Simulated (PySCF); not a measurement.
This PySCF input asks for the NMR shieldings of `CP(C[SiH3])P(C)C(F)(F)F`, C₄H₁₁F₃P₂Si; the geometry comes from GFN2-xTB.

```python
import basis_set_exchange as bse
import numpy as np
from pyscf import gto, dft
from pyscf.prop import nmr

atoms = """
C     0.824859    1.401168   -1.241115
P     0.192673   -0.200918   -0.567407
C     1.465405   -0.485376    0.752264
Si    3.074955   -1.215145    0.039243
P    -1.321705    0.628974    0.794870
C    -2.128062   -0.966104    1.261831
C    -2.552467    1.030025   -0.569049
F    -3.800302    1.101093   -0.076914
F    -2.594857    0.133678   -1.569737
F    -2.297363    2.219532   -1.134575
H     0.113859    1.794316   -1.965964
H     0.976625    2.132762   -0.448429
H     1.768060    1.212658   -1.750663
H     1.651996    0.445115    1.290397
H     1.043483   -1.200175    1.461622
H     3.982189   -1.454720    1.163046
H     2.753583   -2.461071   -0.654347
H     3.690417   -0.268284   -0.892708
H    -1.506425   -1.459905    2.006800
H    -2.245480   -1.615878    0.394161
H    -3.100363   -0.754799    1.706201
"""
names = dict.fromkeys(["C", "P", "Si", "F", "H"], "pcSseg-1")
basis = {el: gto.basis.parse(bse.get_basis(n, elements=[el], fmt="nwchem")) for el, n in names.items()}
mol = gto.M(atom=atoms, basis=basis, charge=0, verbose=0)
mf = dft.RKS(mol, xc="PBE0")
mf.grids.level = 2
mf.grids.alignment = dft.numint.BLKSIZE   # the property module wants whole blocks of grid points
mf.conv_tol = 1e-9
mf.kernel()

calc = nmr.RKS(mf)   # GIAO
C = mf.mo_coeff
Co = C[:, mf.mo_occ > 0]
resp = mf.gen_response(singlet=True, hermi=2)
def vind(x):   # induced exchange potential for any number of trial vectors
    d = np.einsum("pi,xij,qj->xpq", C, 2 * x.reshape(-1, C.shape[1], Co.shape[1]), Co, optimize=True)
    return np.einsum("xpq,pi,qj->xij", resp(d - d.transpose(0, 2, 1)), C, Co, optimize=True).ravel()
mo1, _ = nmr.rhf.solve_mo1(calc, with_cphf=vind)
sigma = calc.kernel(mo1)
for i, s in enumerate(sigma):   # ppm
    w = np.linalg.eigvalsh((s + s.T) / 2)
    print("%2d %-2s iso %8.1f  s11 %8.1f  s22 %8.1f  s33 %8.1f" % (i, mol.atom_pure_symbol(i), w.mean(), *w))
```

Question: Give the expected output.

Answer: 
```
 0 C  iso    172.7  s11    162.6  s22    168.3  s33    187.1
 1 P  iso    376.0  s11    316.3  s22    378.8  s33    432.8
 2 C  iso    180.4  s11    165.8  s22    182.1  s33    193.2
 3 Si iso    425.4  s11    396.2  s22    415.7  s33    464.4
 4 P  iso    344.3  s11    253.2  s22    346.5  s33    433.4
 5 C  iso    178.4  s11    167.4  s22    175.9  s33    191.8
 6 C  iso     44.8  s11     36.4  s22     39.9  s33     58.1
 7 F  iso    241.3  s11    154.5  s22    240.3  s33    329.1
 8 F  iso    241.8  s11    154.8  s22    242.7  s33    327.9
 9 F  iso    237.9  s11    148.3  s22    239.4  s33    325.8
10 H  iso     30.1  s11     24.3  s22     29.3  s33     36.6
11 H  iso     30.6  s11     26.8  s22     28.4  s33     36.6
12 H  iso     30.3  s11     24.5  s22     28.5  s33     37.8
13 H  iso     31.0  s11     25.6  s22     30.4  s33     36.9
14 H  iso     31.2  s11     24.3  s22     31.7  s33     37.6
15 H  iso     27.5  s11     23.6  s22     25.0  s33     34.0
16 H  iso     27.8  s11     24.0  s22     26.3  s33     33.2
17 H  iso     27.8  s11     23.3  s22     27.4  s33     32.7
18 H  iso     30.6  s11     25.1  s22     29.2  s33     37.5
19 H  iso     29.8  s11     25.7  s22     28.3  s33     35.4
20 H  iso     30.0  s11     24.5  s22     27.5  s33     37.9
```

These numbers come from an equivalent density-fitted implementation of the same equations, which agrees with the script to about 0.01 ppm for H and up to a few tenths of a ppm for heavy atoms, so last digits may differ.

Size and cost of the density-fitted run: 246 basis functions, 2 min wall time on 1 thread of an Arm Neoverse N1, shared host; peak memory 1.2 GiB.
